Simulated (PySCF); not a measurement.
Electrostatic solvation of a mixed set.

Computed with PySCF at B3LYP/def2-SVPD, non-relativistic, each on one gas-phase PBE0-D3(BJ)/def2-SVP geometry that isn't relaxed in the solvent. The solvent is an IEF-PCM continuum (van der Waals radii × 1.2). Only the electrostatic response of the medium enters. Spin–orbit coupling is left out although an atom past zinc is present.

Question: Order them by E(solvent) − E(gas) in chloroform (ε = 4.711), most negative first (kJ/mol).
A. `Nc1nc(C(F)(F)F)cs1`
B. `[H]/[N:1]=[CH:2]\[c:3]1[cH:4][cH:5][c:6]([Br:7])[cH:8][cH:9]1` with N1–C2–C3–C4 0°
C. `[N:1]#[C:2][c:3]1[cH:4][cH:5][c:6]([CH:7]=[O:8])[cH:9][cH:10]1` with C5–C6–C7–O8 1°
D. `[CH2:1]=[N:2][c:3]1[cH:4][cH:5][c:6]([Br:7])[cH:8][cH:9]1` with C1–N2–C3–C4 43°

Answer: C (-28.2), A (-25.6), B (-20.5), D (-14.2).

```csv
SMILES,charge,ΔE (kJ/mol),polarisation term (kJ/mol),HOMO shift (eV),dipole gas (D),dipole solvent (D),atoms,"lowest singlet, gas (eV)","lowest singlet, solvent (eV)"
N#Cc1ccc(C=O)cc1,0,-28.2,-33.0,+0.13,2.51,3.24,15,3.48,3.56
Nc1nc(C(F)(F)F)cs1,0,-25.6,-29.1,+0.19,4.58,5.56,13,4.78,4.90
[H]/N=C\c1ccc(Br)cc1,0,-20.5,-23.3,+0.11,1.51,1.81,15,4.39,4.55
C=Nc1ccc(Br)cc1,0,-14.2,-16.2,+0.02,2.12,2.74,15,4.06,4.11
```

The polarisation term is half the interaction of the solute with the induced surface charges. Singlets are vertical TDDFT energies (frozen core, non-equilibrium response), the lowest in each medium.

Timing: 8 timed runs behind this (TDDFT B3LYP/def2-SVPD; inputs of 13 to 15 atoms) took 36 s to 5.3 min of wall time each (median 74 s), on one thread of Intel Xeon 6975P-C (where recorded). Some hosts were shared, so the times are rough.
